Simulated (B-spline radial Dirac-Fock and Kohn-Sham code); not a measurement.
# Cm⁴³⁺: scattering cross sections and density moments

System: curium as Cm⁴³⁺ in the configuration 1s2 2s2 2p6 3s2 3p6 3d10 4s2 4p6 4d10 4f7.

The run's input, task.json:

```json
{"items": [{
  "Z": 96,
  "q": 43,
  "cfg": [[1, 0, 2], [2, 0, 2], [2, 1, 6], [3, 0, 2], [3, 1, 6], [3, 2, 10], [4, 0, 2], [4, 1, 6], [4, 2, 10], [4, 3, 7]],
  "A": 247,
  "rrms": 5.8153,
  "do": ["scatter"],
  "s": [0.0, 0.08, 0.09, 0.11, 0.13, 0.15, 0.18, 0.22, 0.26, 0.31, 0.36, 0.43, 0.51, 0.61, 0.73, 0.86, 1.03, 1.22, 1.45, 1.72, 2.05, 2.43, 2.89],
  "pz": [0, 0.1, 0.2, 0.3, 0.4, 0.5, 0.6, 0.8, 1.0, 1.2, 1.4, 1.6, 1.8, 2.0, 2.5, 3.0, 4.0, 5.0, 7.0, 10.0, 15.0, 20.0, 30.0, 40.0, 60.0, 100.0],
  "hv_scatter": [2000, 5000, 8047.8, 17479.3, 20000, 30000, 50000, 500000]
}]}
```

Run with: `python xray_run.py task.json out`

Calculated with a radial atomic solver, using configuration-average Dirac-Fock orbitals.

| Item | Value |
| --- | --- |
| Sum of ⟨r⟩ | 10.44 bohr |
| Sum of ⟨r²⟩ | 3.038 bohr² |
| Sum of ⟨1/r⟩ | 784.98 per bohr |
| Langevin diamagnetic susceptibility | -2.41 × 10⁻⁶ cm³/mol |
| Lamb shielding (α²/3)Σ⟨1/r⟩ | 13930 ppm |

Coherent scattering is the Thomson cross section weighted by f₀², without anomalous dispersion; incoherent scattering is Klein-Nishina weighted by S. The Lamb formula is the non-relativistic shielding expression. Electron correlation is left out. A dash stands where the photon energy is too low for the impulse approximation behind that column.

```
hν (keV)  coherent (b)  incoherent (b)  incoherent per electron (b)
       2          1848               –                            –
       5          1748               –                            –
  8.0478          1582               –                            –
 17.4793         995.6           6.253                        0.118
      20         872.1           7.313                        0.138
      30         549.3           10.83                        0.204
      50         283.6           15.20                        0.287
     500         5.726           14.53                        0.274
```

Incoherent scattering overtakes coherent scattering between 50 and 500 keV.
